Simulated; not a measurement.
Input file:

```yaml
crystal:
  periodic: [false, false, false]
  atoms:
    - { symbol: In, position_ang: [0.0, 0.0, 0.0] }
    - { symbol: O, position_ang: [0.0, 0.0, 2.34] }
    - { symbol: H, position_ang: [-0.9095, -0.2814, 2.6771] }
    - { symbol: Cl, position_ang: [2.113, 0.0, -1.22] }
    - { symbol: Cl, position_ang: [-2.113, 0.0, -1.22] }
    - { symbol: S, position_ang: [0.5908, 2.5614, 0.8734] }
    - { symbol: H, position_ang: [1.6396, 2.5092, 1.7993] }
    - { symbol: H, position_ang: [0.302, 1.3094, 2.1047] }
basis:
  gaussian: { orbitals: def2-SVP }
hamiltonian:
  xc: revpbe
  dispersion: d4
relax:
  f_tol: 0.15
  max_steps: 25
  restrain:
    - { distance: [0, 5], at: 2.47, k: 30.0 }
    - { distance: [7, 1], at: 1.01, k: 30.0 }
    - { distance: [0, 1], at: 3.19, k: 30.0 }
    - { distance: [7, 5], at: 2.6, k: 30.0 }
output:
  orbitals: {}
```

Launched with:

```bash
$ dft run input.yaml --threads 4 --pin off --max-ram 5120MiB --backend cpu --events-out ev --progress --plain --runs-dir out
```

Hardware: 4 threads of Arm Neoverse V2, on a shared host.

Question: Roughly how long does this run take, and how much memory?

Answer: 12 s, with a peak of 0.17 GiB, for 11 ionic steps.
